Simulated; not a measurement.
Reactions of `B[SiH2][AsH]C`.

Calculated with an electronic-structure code (gas phase, PBE0-D4/def2-TZVP geometries, no zero-point term in ΔE). CCSD(T)/CBS adds triple-zeta CCSD(T) − MP2 to the extrapolated MP2 energy (def2 sets, frozen cores). This one scheme is used for every species, atoms too. Functionals use def2-TZVPP. Open shells (•) are unrestricted, without spin–orbit coupling. Spin–orbit coupling would lower the free atoms: a little for B, C, Si. def2 core potentials past Kr. For As, Ge, Te outer-core shells are correlated without core-valence functions, so the limit isn't a true one: a few kJ/mol of doubt a bond, and 10 to 20 or more in all where bonds break to atoms. Scalar relativity is left out up to krypton. One conformer a species, not always the lowest. Close contacts that the SMILES don't draw, and that count in the energies: H···B 1.36 Å in `B[As](C)[SiH3]`; Cl···B 2.28 Å in `B[SiH2][SiH2]Cl`; H···Al 1.99 Å in `B[NH][AlH][Cl]`.

```csv
reaction,HF/CBS(def2) (kJ/mol),PBE0-D4 (kJ/mol),CCSD/CBS(def2) (kJ/mol)
`B[SiH2][AsH]C` → `[SiH3]CB[AsH2]`,-64,-61,-65
`B[SiH2][AsH]C` → As• + B• + C• + 8 H• + Si•,2826,3765,3721
`B[SiH2][AsH]C` + `[OH][GeH3]` → `[BH2][GeH2][OH]` + `C[AsH][SiH3]`,-11,-1,-9
`B[SiH2][AsH]C` → `B[As](C)[SiH3]`,7,-71,-51
`B[SiH2][AsH]C` + `[SiH3]C[SiH2]Cl` → `C[AsH]C[SiH3]` + `B[SiH2][SiH2]Cl`,108,61,77
`B[SiH2][AsH]C` + `N[SiH2][TeH]` → `B[Te][SiH2]N` + `C[AsH][SiH3]`,-80,-87,-88
`B[SiH2][AsH]C` + `[NH2][AlH][Cl]` → `B[NH][AlH][Cl]` + `C[AsH][SiH3]`,-130,-138,-136
`B[SiH2][AsH]C` + `CB1CC1` → `C[AsH]B1CC1` + `B[SiH2]C`,14,22,15
`B[SiH2][AsH]C` + H₂ → `C[AsH][SiH3]` + BH₃,-65,-23,-36
`B[SiH2][AsH]C` + `[OH][Al]([OH])[F]` → `B[O][Al]([OH])[F]` + `C[AsH][SiH3]`,-182,-149,-157
```

(1) Give the CCSD(T)/CBS values in the same order. (Estimate.)

Largest T1 diagnostic: 0.014, for `B[Te][SiH2]N`.

Results:

(1) The program gave: -65, 3762, -7, -61, 70, -92, -139, 15, -30, -155 kJ/mol.

Wall-clock times of runs on species here (2 to 13 atoms): PBE0-D4/def2-TZVPP single point (20 runs), 0.05 to 6 s each on 2 to 4 threads, plus one NVIDIA H100 GPU for one of the runs; PBE0-D4/def2-TZVP vibrational analysis (17 runs), 0.15 s to 3.7 min each on 2 to 4 threads. They ran on various AMD EPYC, Arm Neoverse and Intel Xeon processors (where recorded). Some hosts and some GPUs were shared, so the times are rough. The program was a development build.
